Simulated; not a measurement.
Reactions of `[NH2][AlH][SiH](F)[SiH3]`.

Computed with an electronic-structure code on PBE0-D4/def2-TZVP structures; ΔE is electronic, products minus reactants. CBS: MP2 limit from def2 TZ/QZ plus the TZ coupled-cluster correction, frozen cores. For Br, Ga outer-core shells are correlated without core-valence functions, which leaves a few kJ/mol of doubt a bond. Scalar relativity is left out up to krypton. Each species was taken in one conformer, which may not be the lowest. Close contacts that the SMILES don't draw, and that count in the energies: H···B 1.32 Å in `CB[BH][AlH][NH2]`; Br···Al 2.84 Å in `[NH2][AlH][CH2]Br`.

```csv
reaction,HF/CBS(def2) (eV),CCSD(T)/CBS(def2) (eV)
`[NH2][AlH][SiH](F)[SiH3]` + `CNCOC` → `CO[SiH](F)[SiH3]` + `CN[CH2][AlH][NH2]`,-1.49,-1.43
`[NH2][AlH][SiH](F)[SiH3]` + `C1CC1` → `[NH2][AlH][CH]1CC1` + `F[SiH2][SiH3]`,-0.02,0.00
`[NH2][AlH][SiH](F)[SiH3]` + CH₃NH₂ → `C[NH][AlH][NH2]` + `F[SiH2][SiH3]`,-1.01,-0.87
`[NH2][AlH][SiH](F)[SiH3]` + `CBBOC` → `CB[BH][AlH][NH2]` + `CO[SiH](F)[SiH3]`,0.42,-0.28
`[NH2][AlH][SiH](F)[SiH3]` + `C=C[SiH3]` → `C=[CH][AlH][NH2]` + `F[SiH]([SiH3])[SiH3]`,-0.01,-0.01
`[NH2][AlH][SiH](F)[SiH3]` + `[SiH3][SiH3]` → `F[SiH]([SiH3])[SiH3]` + `[NH2][AlH][SiH3]`,-0.01,-0.01
`[NH2][AlH][SiH](F)[SiH3]` + `C[SiH2]C=O` → `C[SiH2][SiH](F)[SiH3]` + `[NH2][AlH][CH]=O`,0.10,0.06
`[NH2][AlH][SiH](F)[SiH3]` + `[PH2][GaH2]` → `F[SiH]([SiH3])P` + `[NH2][AlH][GaH2]`,0.08,0.08
`[NH2][AlH][SiH](F)[SiH3]` + `C[SiH2]CBr` → `[NH2][AlH][CH2]Br` + `C[SiH2][SiH](F)[SiH3]`,0.00,-0.01
```

Largest T1 diagnostic: 0.015, for `[NH2][AlH][CH]=O`.

Wall-clock times of runs on species here (6 to 14 atoms): PBE0-D4/def2-TZVP relaxation (24 runs), 4.4 to 83 s each on 2 to 4 threads, plus one NVIDIA H100 GPU for one of the runs; PBE0-D4/def2-TZVP vibrational analysis (20 runs), 20 s to 3.1 min each on 2 to 4 threads. They ran on various AMD EPYC, Arm Neoverse and Intel Xeon processors (where recorded). Some hosts and some GPUs were shared, so the times are rough. The program was a development build.
